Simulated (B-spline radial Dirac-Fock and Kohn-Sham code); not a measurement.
## Electron momentum distribution of Mt⁶⁵⁺: Compton profiles

System: the Mt⁶⁵⁺ ion in the configuration [Kr] 4d8 (predicted ground configuration).

Input file task.json (cfg lists n, l and occupation; rrms is the nuclear radius in fm):

```json
{"items": [{
  "Z": 109,
  "q": 65,
  "cfg": [[1, 0, 2], [2, 0, 2], [2, 1, 6], [3, 0, 2], [3, 1, 6], [3, 2, 10], [4, 0, 2], [4, 1, 6], [4, 2, 8]],
  "A": 277,
  "rrms": 6.0196,
  "do": ["scatter"],
  "s": [0.0, 0.09, 0.11, 0.13, 0.16, 0.2, 0.24, 0.3, 0.36, 0.44, 0.54, 0.66, 0.8, 0.98, 1.19, 1.45, 1.77, 2.16, 2.63, 3.21, 3.92, 4.78, 5.83],
  "pz": [0, 0.1, 0.14, 0.18, 0.25, 0.34, 0.45, 0.61, 0.83, 1.1, 1.5, 2.1, 2.8, 3.8, 5.1, 6.9, 9.4, 13.0, 17.0, 23.0, 31.0],
  "hv_scatter": [1000, 8047.8, 17479.3, 20000, 30000, 100000, 200000, 1000000]
}]}
```

Command: `python xray_run.py task.json out`

Level of theory: the impulse approximation on Dirac-Fock orbitals of the configuration average with a finite nucleus; a radial finite-basis atomic code. pz is in atomic units of momentum; subshell profiles are per electron, for a selection of subshells; open shells are spread over both j values by their weights.

```
  pz  J total  J 2p1/2  J 3s1/2   J 4p3/2  J 4d5/2
   0    1.368  0.00940   0.0441    0.0545   0.0406
0.83    1.364  0.00940   0.0438    0.0545   0.0406
 1.1    1.360  0.00940   0.0436    0.0545   0.0406
 1.5    1.354  0.00940   0.0432    0.0544   0.0406
 2.1    1.339  0.00940   0.0423    0.0541   0.0406
 2.8    1.316  0.00940   0.0409    0.0531   0.0406
 3.8    1.271  0.00940   0.0384    0.0504   0.0403
 5.1    1.189  0.00939   0.0344    0.0440   0.0394
 6.9    1.044  0.00939   0.0281    0.0313   0.0359
 9.4   0.8209  0.00936   0.0194    0.0149   0.0263
  13   0.5671  0.00927  0.00988   0.00603   0.0113
  17   0.4033  0.00907  0.00480   0.00552  0.00371
  23   0.2610  0.00851  0.00339   0.00291  0.00257
  31   0.1492  0.00734  0.00304  0.000641  0.00187
```

J(0) = 1.368. The 4p3/2 subshell gives the largest part, 16 %.

Mean momentum ⟨p⟩ by subshell (a.u.): 1s1/2 163, 2s1/2 57.5, 2p1/2 73.4, 2p3/2 50.7, 3s1/2 27.5, 3p1/2 32.5, 3p3/2 26.0, 3d3/2 30.9, 3d5/2 29.3, 4s1/2 16.1, 4p1/2 18.1, 4p3/2 15.7, 4d3/2 17.7, 4d5/2 17.1.

Values without a named source are computed, but for edge energies of neutral atoms, which are taken from tables.
